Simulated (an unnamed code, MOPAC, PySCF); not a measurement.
Isomers of CH6OSi2. Gas-phase values, no solvent. One relaxed conformer stands for each flexible species; it need not be the lowest. Strings in code marks are SMILES.

Quantity: vertical ionisation energy (energy after one electron is removed minus that of the parent at the parent's geometry), in eV. The restricted reference of `OC[SiH]=[SiH2]`, `C=[SiH][SiH2]O`, `OC(=[SiH2])[SiH3]`, `C/[SiH]=[SiH]/O`, `C/[SiH]=[SiH]\O` and `CO[SiH]=[SiH2]` is unstable towards unrestricted orbitals.

Level 1: B3LYP/6-31G* // B3LYP-D3(BJ)/def2-TZVP (PySCF)
Level 2: PBE/6-31G* // B3LYP-D3(BJ)/def2-TZVP (PySCF)
Level 3: minus the HOMO energy of PM7 // B3LYP-D3(BJ)/def2-TZVP (MOPAC)
Level 4: HF/cc-pVTZ // B3LYP-D3(BJ)/def2-TZVP (unnamed code)

| species | level 2 | level 3 | level 4 |
|---|---|---|---|
| `C=[Si](O)[SiH3]` (Si–Si–O–H torsion 180°) | 7.90 | 9.39 | 6.70 |
| `O=C([SiH3])[SiH3]` | 8.28 | 9.06 | 7.64 |
| `OC(=[SiH2])[SiH3]` (H–O–C–Si torsion 161°) | 7.70 | 8.65 | 6.73 |
| `C=[SiH]O[SiH3]` (C–Si–O–Si torsion 1°) | 8.14 | 9.22 | 6.89 |
| `O=C[SiH2][SiH3]` (O–C–Si–Si torsion 94°) | 8.81 | 9.62 | 8.26 |
| `O/[SiH]=C/[SiH3]` (H–O–Si–C torsion 180°) | 8.14 | 9.38 | 7.12 |
| `CO[SiH]=[SiH2]` (C–O–Si–Si torsion 142°) | 7.70 | 7.74 | 6.57 |
| `C/[SiH]=[SiH]\O` (Si–Si–O–H torsion 132°) | 7.36 | 7.97 | 6.30 |
| `C/[SiH]=[SiH]/O` (Si–Si–O–H torsion 129°) | 7.36 | 7.97 | 6.30 |
| `OC[SiH]=[SiH2]` (H–O–C–Si torsion -173°, O–C–Si–Si torsion -106°) | 7.73 | 8.26 | 6.55 |
| `[SiH3][C@@H]1O[SiH2]1` | 9.45 | 10.53 | 8.90 |
| `C=[SiH][SiH2]O` (C–Si–Si–O torsion -11°, Si–Si–O–H torsion -47°) | 8.49 | 9.54 | 7.09 |

What does level 1 give for each, and how far do the other levels lie from it on average?


- `C=[Si](O)[SiH3]` (Si–Si–O–H torsion 180°): 7.89
- `O=C([SiH3])[SiH3]`: 8.46
- `OC(=[SiH2])[SiH3]` (H–O–C–Si torsion 161°): 7.75
- `C=[SiH]O[SiH3]` (C–Si–O–Si torsion 1°): 8.13
- `O=C[SiH2][SiH3]` (O–C–Si–Si torsion 94°): 9.08
- `O/[SiH]=C/[SiH3]` (H–O–Si–C torsion 180°): 8.20
- `CO[SiH]=[SiH2]` (C–O–Si–Si torsion 142°): 7.73
- `C/[SiH]=[SiH]\O` (Si–Si–O–H torsion 132°): 7.40
- `C/[SiH]=[SiH]/O` (Si–Si–O–H torsion 129°): 7.40
- `OC[SiH]=[SiH2]` (H–O–C–Si torsion -173°, O–C–Si–Si torsion -106°): 7.75
- `[SiH3][C@@H]1O[SiH2]1`: 9.64
- `C=[SiH][SiH2]O` (C–Si–Si–O torsion -11°, Si–Si–O–H torsion -47°): 8.47
Mean absolute difference from level 1, which has limits of its own, over these rows (drawn at random from the members that have all these levels): level 2 0.076 eV, level 3 0.79 eV, level 4 1.07 eV.
